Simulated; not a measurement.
Results of a calculation; reference values are marked as such.
Correlation energies from several functionals, in hartree. Species: Cn [Rn] 5f14 6d10 7s2; Lu3+ [Xe] 4f14. Level of theory: non-relativistic Kohn-Sham, exchange-only B88, spin-polarised, spherical densities, point nucleus (a radial shooting solver on a logarithmic mesh with Libxc functionals). Every spin shell is full or empty, so the densities are truly spherical. Functionals are evaluated on that one density, not self-consistently.

| functional | Cn | Lu3+ |
|---|---|---|
| PW92 | -12.202 | -7.1106 |
| VWN5 | -12.248 | -7.1405 |
| Wigner | -6.0858 | -3.7000 |
| PBEsol | -8.2393 | -4.6302 |
| P86 | -8.2915 | -4.6434 |
| PW91 | -7.9217 | -4.4377 |
| TPSS | -7.4124 | -4.1268 |
| SCAN | -7.4734 | -4.1780 |
| r2SCAN | -7.4734 | -4.1943 |
| B95 | -9.2830 | -5.1357 |
| Tao-Mo | -7.2887 | -4.0308 |

Timing: of two timed runs behind this, the shorter took 0.27 s of wall time and the longer 0.33 s, on one thread (processor not recorded).
